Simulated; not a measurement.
# Nudged elastic band run: Si16O

Input file:

```yaml
crystal:
  lattice:
    - [0.0, 5.43, 5.43]
    - [5.43, 0.0, 5.43]
    - [5.43, 5.43, 0.0]
  atoms:
    - { symbol: Si, position: [-0.00342068, 0.00203591, 0.01703107] }
    - { symbol: Si, position: [0.12658958, 0.12835708, 0.13620569] }
    - { symbol: Si, position: [0.00393074, 0.04020463, 0.50921515] }
    - { symbol: Si, position: [0.12926359, 0.15222265, 0.64337613] }
    - { symbol: Si, position: [-0.00090603, 0.5018974, 0.00272009] }
    - { symbol: Si, position: [0.1239921, 0.62610264, 0.1231141] }
    - { symbol: Si, position: [-0.04408129, 0.50875735, 0.48837816] }
    - { symbol: Si, position: [0.11560941, 0.66929138, 0.6372463] }
    - { symbol: Si, position: [0.50069132, 0.00304996, -0.00360936] }
    - { symbol: Si, position: [0.6224646, 0.12447087, 0.12771595] }
    - { symbol: Si, position: [0.50071083, -0.00408041, 0.50253474] }
    - { symbol: Si, position: [0.62877105, 0.12465448, 0.62148386] }
    - { symbol: Si, position: [0.49743945, 0.49859566, -0.01204779] }
    - { symbol: Si, position: [0.62318148, 0.62888438, 0.10742599] }
    - { symbol: Si, position: [0.47194048, 0.49615322, 0.48106179] }
    - { symbol: Si, position: [0.58489448, 0.62088872, 0.61493756] }
    - { symbol: O, position: [0.9338082, 0.68900758, 0.56464307] }
magnetization:
  spin_polarized: true
basis:
  ecutwfc: 420.0
kpoints:
  mp_grid: { grid: [2, 2, 2] }
hamiltonian:
  xc: pbe
  dispersion: d3bj
  pseudopotentials: { kind: paw, paw: { folder: soft_1 } }
scf:
  occupations: { method: fermi_dirac, width: 0.02 }
  lower_state_search: "off"
neb:
  images: 5
  f_tol: 0.05
  initial_path: linear
  max_iterations: 51
  final_atoms:
    - { symbol: Si, position: [-0.04323691, 0.0467516, 0.00868096] }
    - { symbol: Si, position: [0.12369769, 0.12868036, 0.12527025] }
    - { symbol: Si, position: [-0.00299099, -0.01578547, 0.50127705] }
    - { symbol: Si, position: [0.13018467, 0.07338761, 0.65251651] }
    - { symbol: Si, position: [-0.00052493, 0.49810854, 0.00107694] }
    - { symbol: Si, position: [0.11699828, 0.57750577, 0.16923622] }
    - { symbol: Si, position: [0.00482884, 0.44499306, 0.54038253] }
    - { symbol: Si, position: [0.12695112, 0.60866325, 0.62764103] }
    - { symbol: Si, position: [0.49722294, 0.01595772, -0.00184903] }
    - { symbol: Si, position: [0.58568908, 0.17823917, 0.12041525] }
    - { symbol: Si, position: [0.50167943, -0.00022547, 0.4954162] }
    - { symbol: Si, position: [0.62287288, 0.12491687, 0.62399773] }
    - { symbol: Si, position: [0.47339201, 0.54966375, -0.00468489] }
    - { symbol: Si, position: [0.6234447, 0.64044078, 0.12820559] }
    - { symbol: Si, position: [0.50105982, 0.49943955, 0.50233925] }
    - { symbol: Si, position: [0.62988473, 0.62392386, 0.62384607] }
    - { symbol: O, position: [0.93686666, 0.81211683, 0.19144983] }
  order_check: true
```

Run as:

```bash
$ dft run input.yaml --threads 2 --pin off --max-ram 5120MiB --backend cpu --events-out ev --progress --plain --runs-dir out
```

Output, in part (warnings, iteration lines):

```
NEB end point (image 0): max|allowed force component| = 2.295e-2 eV/Å (the criterion of neb.relax_end_points is 1.000e-2)
NEB end point (image 6): max|allowed force component| = 1.872e-2 eV/Å (the criterion of neb.relax_end_points is 1.000e-2)
NEB iter   1: max|band force component| = 4.786e0 eV/Å  barrier→ = 3.0180 eV  barrier← = 3.0181 eV  Δτ_max = 0.2000 Å  (71 SCF iters)
NEB iter   2: max|band force component| = 3.057e0 eV/Å  barrier→ = 2.3324 eV  barrier← = 2.3324 eV  Δτ_max = 0.2000 Å  (39 SCF iters)
NEB iter   3: max|band force component| = 2.959e0 eV/Å  barrier→ = 1.6985 eV  barrier← = 1.6985 eV  Δτ_max = 0.2000 Å  (38 SCF iters)
NEB iter   4: max|band force component| = 2.037e0 eV/Å  barrier→ = 1.5225 eV  barrier← = 1.5225 eV  Δτ_max = 0.2000 Å  (39 SCF iters)
NEB iter   5: max|band force component| = 1.726e0 eV/Å  barrier→ = 1.6109 eV  barrier← = 1.6110 eV  Δτ_max = 0.1984 Å  (36 SCF iters)
NEB iter   6: max|band force component| = 1.652e0 eV/Å  barrier→ = 1.3367 eV  barrier← = 1.3367 eV  Δτ_max = 0.2000 Å  (40 SCF iters)
NEB iter   7: max|band force component| = 1.232e0 eV/Å  barrier→ = 0.8381 eV  barrier← = 0.8382 eV  Δτ_max = 0.2000 Å  (38 SCF iters)
NEB iter   8: max|band force component| = 2.348e0 eV/Å  barrier→ = 0.6170 eV  barrier← = 0.6170 eV  Δτ_max = 0.0971 Å  (37 SCF iters)
[... lines left out ...]
NEB iter  51: max|band force component| = 4.483e-1 eV/Å  barrier→ = 1.4496 eV  barrier← = 1.4497 eV  CI = image 2  Δτ_max = 0.1959 Å  (25 SCF iters)
Error: NEB band did not converge after 51 iterations: max|band force component| = 4.48e-1 eV/Å (threshold 5.0e-2); raise `neb.max_iterations` in a new run, which can start from the last band evaluated (`neb.initial_path`, with `crystal.atoms` and `neb.final_atoms` set to its first and last images), …
```

The run ended unconverged. The band didn't meet its force threshold, so its energies are provisional: the largest band force was still 0.45 eV/Å, and over the last iterations the top stayed at 1.45 eV. Limits of this set-up: coarse k mesh.

Final band (atoms are numbered from 1 in the order of the input):

```
image  path coordinate (Å)  energy (eV)  Si7–O17 (Å)  Si8–O17 (Å)  Si1–O17 (Å)
    0                 0.00         0.00         1.66         1.66         3.57
    1                 1.14         0.00         1.66         1.66         3.07
    2                 2.27         1.45         1.71         1.94         3.02
    3                 3.13         0.09         1.67         2.62         2.83
    4                 3.98         0.40         1.74         2.90         2.47
    5                 4.83         0.57         2.43         3.16         1.76
    6                 5.69         0.00         2.79         3.63         1.66
```

Run time: 17 min on 2 threads of Arm Neoverse V2, with other jobs on the host, peak memory 1.3 GiB.
